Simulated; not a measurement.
Basis sets compared for trans-[VBr2(NCMe)4]2+ (C8H12Br2N4V²⁺). The state is a doublet with charge 2. Geometry r2SCAN-D4/def2-SVP. The program on 2 threads of AMD EPYC 7R13 on a shared host and a share (18 GiB) of an NVIDIA H100 80GB HBM3; times are rough, and most runs start from earlier orbitals.

```csv
atom,x (Å),y (Å),z (Å)
Br1,-0.331,2.145,-0.825
Br2,0.332,-2.150,0.827
C3,2.337,-0.467,-2.157
C4,3.380,-0.673,-3.127
C5,-2.337,0.469,2.156
C6,-3.382,0.682,3.123
C7,-2.161,-1.140,-2.088
C8,-3.134,-1.647,-3.019
C9,2.164,1.133,2.090
C10,3.135,1.642,3.021
N11,1.494,-0.302,-1.376
N12,-1.493,0.298,1.378
N13,-1.379,-0.728,-1.335
N14,1.380,0.723,1.338
V15,0.001,-0.003,0.001
H16,3.136,-0.135,-4.057
H17,3.482,-1.748,-3.344
H18,4.336,-0.293,-2.732
H19,-3.314,1.705,3.527
H20,-3.282,-0.043,3.947
H21,-4.365,0.550,2.644
H22,-3.857,-0.856,-3.273
H23,-3.670,-2.500,-2.572
H24,-2.629,-1.983,-3.939
H25,3.473,2.641,2.701
H26,4.001,0.963,3.067
H27,2.686,1.718,4.025
```

Single mean-field runs in def2-TZVP are fitted with def2-universal-jkfit.

| level | functions | energy (Eh) | HOMO (eV) | LUMO (eV) | wall time |
| --- | --- | --- | --- | --- | --- |
| PBE-D4/def2-SVP | 323 | -6620.2469 | -12.83 | -11.99 | 6.5 s |
| PBE0-D4/def2-SVP | 323 | -6620.4283 | -14.61 | -11.53 | 9 s |

**Question.** Estimate the rows for PBE-D4/def2-TZVP (with forces), PBE0-D4/def2-TZVP.

**Answer.** 
| level | functions | energy (Eh) | HOMO (eV) | LUMO (eV) | wall time |
| --- | --- | --- | --- | --- | --- |
| PBE-D4/def2-TZVP (with forces) | 585 | -6621.5808 | -12.74 | -11.92 | 9 s |
| PBE0-D4/def2-TZVP | 585 | -6621.7581 | -14.61 | -11.33 | 11 s |
